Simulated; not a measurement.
Q: These are the eigenvalues of the occupied orbitals of an atom or ion with whole-number occupations (Ry). Calculated with a radial shooting solver on a logarithmic mesh with Libxc functionals: scalar-relativistic Kohn-Sham, PBE, spin-unpolarised, spherical densities, point nucleus.

| orbital | eigenvalue |
|---|---|
| 1s | -13203.29 |
| 2s | -2652.309 |
| 2p | -2017.395 |
| 3s | -704.6298 |
| 3p | -534.8850 |
| 3d | -428.5357 |
| 4s | -197.7291 |
| 4p | -142.8885 |
| 4d | -102.3860 |
| 4f | -63.91382 |
| 5s | -49.53656 |
| 5p | -31.50664 |
| 5d | -16.98319 |
| 6s | -8.31367 |
| 6p | -3.71396 |
| 5f | -3.66662 |
| 7s | -0.60215 |
| 6d | -0.42984 |

Which element is it, and in what charge state? The configuration may be excited.

A: Z = 109, meitnerium, charge 0: Mt in [Rn] 5f14 6d7 7s2. The list shows which subshells hold electrons but not how many an open one holds; the 1s level, -6601.6 hartree, gives Z - s = 114.9 by -(Z - s)^2/2, which with screening and relativity narrows Z to a few neighbours, and the depths of the outer levels then fix element, charge and occupations together.

The calculation behind this took 0.29 s on one thread (processor not recorded).
